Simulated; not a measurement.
C3H10Si2 can be A, `C[SiH]1C[SiH2]C1`, or B, `[SiH3]C1C[SiH2]C1`.

Program: an electronic-structure code. Geometries: PBE0-D4/def2-TZVP. ΔE: electronic, gas phase. CCSD(T)/CBS adds triple-zeta CCSD(T) − MP2 to the extrapolated MP2 energy (def2 sets, frozen cores). DFT in def2-TZVPP. B3LYP here is the variant with VWN-RPA as its local correlation; programs differ in this.

(1) Which is lower in electronic energy at CCSD(T)/CBS, and by how much? (Best estimate.)

(2) Give E(B) − E(A) in kJ/mol with PBE-D4, MP2/def2-TZVPP, B2PLYP, B3LYP-D4, CCSD(T)/def2-TZVPP, r2SCAN-D4, ωB97M-V. (An estimate is asked.)

Largest T1 diagnostic: 0.011.

Results:

(1) Computed: A, by 135.7 kJ/mol.

(2) The program gave: PBE-D4 136.3, MP2/def2-TZVPP 136.4, B2PLYP 136.5, B3LYP-D4 133.4, CCSD(T)/def2-TZVPP 131.8, r2SCAN-D4 145.8, ωB97M-V 137.9. None reverses the order clearly.

Wall times of runs on species here: CCSD(T)/def2-TZVPP single point (2 runs), 7.4 to 9.5 min each. They ran on 4 threads of AMD EPYC 7B13 or Intel Xeon Platinum 8488C. Shared hosts; development build.
